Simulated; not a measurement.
`C=C(Cl)[SeH]` + `N=C=CF` → `N=C=C(F)[SeH]` + `C=CCl`  (formal exchange of groups at the Se–C bond)

Program: an electronic-structure code. Geometries: PBE0-D4/def2-TZVP. ΔE: electronic, gas phase. CCSD(T)/CBS adds triple-zeta CCSD(T) − MP2 to the extrapolated MP2 energy (def2 sets, frozen cores). This one scheme is used for every species. DFT in def2-TZVPP. For Se outer-core shells are correlated without core-valence functions, which leaves a few kJ/mol of doubt a bond. Scalar relativity is left out up to krypton. Each species was taken in one conformer, which may not be the lowest.

`C=C(Cl)[SeH]`:

```xyz
7

C     0.845    0.444    0.701
C     0.015   -0.256   -0.058
Cl    0.542   -1.666   -0.901
Se   -1.836    0.165   -0.176
H     0.507    1.350    1.188
H     1.869    0.126    0.850
H    -1.942   -0.163   -1.603
```

`N=C=CF`:

Cartesian coordinates in Å:
```
N -0.525 1.499 -0.260
C -0.086 0.380 -0.043
C 0.501 -0.751 0.257
F 1.106 -1.496 -0.685
H -1.511 1.529 -0.524
H 0.515 -1.161 1.256
```

`N=C=C(F)[SeH]`:

```xyz
7

N    -0.662   -1.060    1.579
C    -0.486   -0.392    0.575
C    -0.334    0.204   -0.583
F    -1.271    1.058   -1.040
Se    1.152   -0.184   -1.659
H    -0.321   -0.655    2.450
H     1.923    1.029   -1.323
```

`C=CCl`:

```xyz
6

C     0.201   -0.202    0.681
C    -0.013    0.145   -0.574
Cl   -1.566    0.548   -1.196
H    -0.598   -0.254    1.409
H     1.207   -0.443    1.002
H     0.768    0.205   -1.321
```

| level | ΔE (kcal/mol) |
| --- | --- |
| B2PLYP | -2.7 |
| CCSD/CBS(def2) | -1.6 |

Task: What does CCSD(T)/CBS give? (Best estimate.)

Result: The calculation gave: -1.6 kcal/mol. The listed levels differ from it by -1.1, 0.0 kcal/mol.

Largest T1 diagnostic among the species: 0.014.

CCSD(T)/CBS has its own doubt, a few kJ/mol and more with outer-core shells, so smaller differences from it don't rank the levels.

Wall-clock times of runs on species here (6 to 7 atoms): PBE0-D4/def2-TZVPP single point (4 runs), 0.6 to 4.2 s each; PBE0-D4/def2-TZVP relaxation (4 runs), 4.2 to 38 s each; PBE0-D4/def2-TZVP vibrational analysis (3 runs), 15 s to 2.5 min each; CCSD(T)/def2-TZVPP single point (4 runs), 4.2 s to 1.9 min each. They ran on 2 to 4 threads of various Arm Neoverse and Intel Xeon processors. The hosts were shared with other jobs. The program was a development build.
